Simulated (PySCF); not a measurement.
# Partial charges of RuCp(CO)2I

Species: RuCp(CO)2I, C7H5IO2Ru (singlet state).
Geometry (PBE0-D3(BJ)/def2-SVP, Å), atoms numbered from 1 in this order:
```
atom  x, y, z in Å
Ru1   -0.0409   -0.0284   -0.7179
C2    -1.2196    0.1184    1.1904
C3    -0.1756    1.1025    1.1733
C4     1.0742    0.4209    1.1343
C5     0.8098   -0.9904    1.1305
C6    -0.5998   -1.1611    1.1645
H7    -2.2899    0.3105    1.2302
H8    -0.3105    2.1826    1.2116
H9     2.0566    0.8905    1.1401
H10    1.5510   -1.7870    1.1154
H11   -1.1222   -2.1156    1.1210
C12    1.4173   -0.1077   -1.8815
O13    2.3415   -0.1552   -2.5534
C14   -0.8961    1.2297   -1.7987
O15   -1.4309    2.0320   -2.4139
I16   -1.1992   -1.9757   -2.1794
```

Density: PBE0/pcSseg-1 (def2-TZVP on I, def2-TZVP on Ru) (PySCF); schemes: Mulliken and ESP-fitted. Geometry: PBE0-D3(BJ)/def2-SVP; no solvent, vibrations or thermal averaging. Atoms past krypton carry effective core potentials; spin–orbit coupling is left out.

**Question.** What partial charge does each atom carry?

**Answer.** In e; atoms taken as equivalent share a row and are averaged (×n: the atom named and its like, n in all):

```tsv
atom	environment	Mulliken	ESP-fitted
Ru1	ruthenium bonded to 7 C and I	-0.492	-0.566
C2 (×5)	carbon bonded to 2 C, Ru and H	-0.042	-0.099
H7 (×5)	hydrogen on C2	+0.133	+0.189
C12/C14	carbon bonded to O and Ru	+0.363	+0.420
O13/O15	oxygen bonded to C	-0.230	-0.236
I16	iodine bonded to Ru	-0.225	-0.250
```

Mean size of the charges over all atoms: ESP-fitted 0.223 e, Mulliken 0.176 e. Each set sums to the total charge, 0, to within 0.001 e. The Mulliken scheme counts on each atom the diagonal of the density matrix times the overlap matrix over that atom's basis functions. The ESP scheme fits charges at the nuclei, held to the total charge, to the electrostatic potential on points at 1.4 to 2.0 times the van der Waals radii.

Some averages cover members that differ in this geometry: C2 (×5), ESP-fitted -0.170 to -0.014; C2 (×5), Mulliken -0.079 to +0.019; H7 (×5), ESP-fitted +0.172 to +0.204 e.

Lowest charge. All schemes agree: Mulliken Ru1 (-0.492); ESP-fitted Ru1 (-0.566).

Highest charge. All schemes agree: Mulliken C12/C14 (+0.363); ESP-fitted C12/C14 (+0.420).

**Question.** Sum the charges by element, for elements with more than one atom.

**Answer.** 
```csv
element,atoms,Mulliken,ESP-fitted
C,7,+0.515,+0.342
H,5,+0.663,+0.947
O,2,-0.461,-0.473
```

**Question.** How many electrons does the ESP-fitted scheme count on O13?

**Answer.** Its own charge is -0.236 e, so Z − q = 8.236.

The run behind these numbers computed NMR shieldings as well. Hardware: Intel Xeon at 2.50 GHz, one thread, no GPU, shared host with 64 logical CPUs at a one-minute load of 63. Cost: 4.9 min (grids of density and orbitals included), 1.5 GiB resident at most.
